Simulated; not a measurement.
`FC([SiH3])[SiH2]S` + `C#CF` → `C#C[SiH2]S` + `FC(F)[SiH3]`  (formal exchange of groups at the Si–C bond)

Program: an electronic-structure code. Geometries: PBE0-D4/def2-TZVP. ΔE: electronic, gas phase. CCSD(T)/CBS adds triple-zeta CCSD(T) − MP2 to the extrapolated MP2 energy (def2 sets, frozen cores). This one scheme is used for every species. DFT in def2-TZVPP. Each species was taken in one conformer, which may not be the lowest.

Task: Is it downhill or uphill in electronic energy at CCSD(T)/CBS, and by how much? (An estimate is asked.)

Result: Computed: Downhill: ΔE = -123.6 kJ/mol.

Task: What do these levels give: PBE-D4, r2SCAN-D4, B2PLYP, PBE, MP2/CBS(def2), CCSD/CBS(def2)? (Estimate.)

Result: The calculation gave: PBE-D4 -105.1, r2SCAN-D4 -117.8, B2PLYP -124.9, PBE -109.2, MP2/CBS(def2) -126.7, CCSD/CBS(def2) -125.0 kJ/mol.

Largest T1 diagnostic among the species: 0.013.

The D4 term adds +6.3 kJ/mol with B3LYP and +3.7 kJ/mol with PBE0; it sums over pairs of atoms, weighted by their polarisabilities, and B3LYP, whose exchange is more repulsive, gets the larger term. From PBE to PBE0 (25 % exact exchange), in def2-TZVPP and without D4, ΔE moves by −3.8 kJ/mol.

B3LYP here is the variant with VWN-RPA as its local correlation; programs differ in this.

Wall times of runs on species here (4 to 12 atoms): PBE-D4/def2-TZVPP single point (4 runs), 1.2 to 3.1 s each on 2 to 4 threads; PBE0-D4/def2-TZVP vibrational analysis (3 runs), 20 s to 2 min each on 2 threads. They ran on various AMD EPYC, Arm Neoverse and Intel Xeon processors. The hosts were shared, and the program was a development build.
